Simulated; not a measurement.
Reactions of `[SiH3][SiH2]Br`.

Computed with an electronic-structure code on PBE0-D4/def2-TZVP structures; ΔE is electronic, products minus reactants. CCSD(T)/CBS is the MP2 limit (def2-TZVPP, def2-QZVPP) plus CCSD(T) − MP2 in def2-TZVPP, frozen cores. For Br outer-core shells are correlated without core-valence functions, which leaves a few kJ/mol of doubt a bond. Scalar relativity is left out up to krypton. Each species was taken in one conformer, which may not be the lowest. Close contacts that the SMILES don't draw, and that count in the energies: Al···F 1.96 Å in `F[CH](F)[AlH2]`.

Q: Order these by ΔE at CCSD(T)/CBS, lowest first. (Best estimate.)
A. `[SiH3][SiH2]Br` + `O[SiH2]SBF` → `O[SiH2]S[SiH2][SiH3]` + `FBBr`
B. `[SiH3][SiH2]Br` + `NBCN` → `N[SiH]([SiH3])Br` + `CBN`
C. `[SiH3][SiH2]Br` + `FC([SiH3])CCl` → `[SiH3][SiH2]CCl` + `FC([SiH3])Br`
D. `[SiH3][SiH2]Br` + `FCOB[SiH3]` → `[SiH3]BO[SiH3]` + `FC[SiH2]Br`
E. `[SiH3][SiH2]Br` + `O=CO[SiH2][SiH3]` → `O=C[SiH2]Br` + `[SiH3]O[SiH2][SiH3]`
F. `[SiH3][SiH2]Br` + `BC=C` → `BC(=C)[SiH2][SiH3]` + HBr
G. `[SiH3][SiH2]Br` + `F[CH](F)[AlH2]` → `F[CH]([AlH2])[SiH2][SiH3]` + `FBr`
H. `[SiH3][SiH2]Br` + `CC(=N)Cl` → `C/C(Cl)=N\[SiH3]` + `[SiH3]Br`

A: B (-37.4 kcal/mol), D (-28.2 kcal/mol), E (-11.8 kcal/mol), H (-6.7 kcal/mol), A (+5.1 kcal/mol), F (+22.4 kcal/mol), C (+29.8 kcal/mol), G (+68.7 kcal/mol).

Largest T1 diagnostic: 0.016, for `O=CO[SiH2][SiH3]`.

Wall-clock times of runs on species here (2 to 14 atoms): PBE0-D4/def2-TZVPP single point (25 runs), 0.45 to 6.5 s each; PBE0-D4/def2-TZVP vibrational analysis (18 runs), 3.5 s to 3.1 min each. They ran on 2 to 4 threads of various AMD EPYC, Arm Neoverse and Intel Xeon processors (where recorded). Some hosts were shared, and the program was a development build.
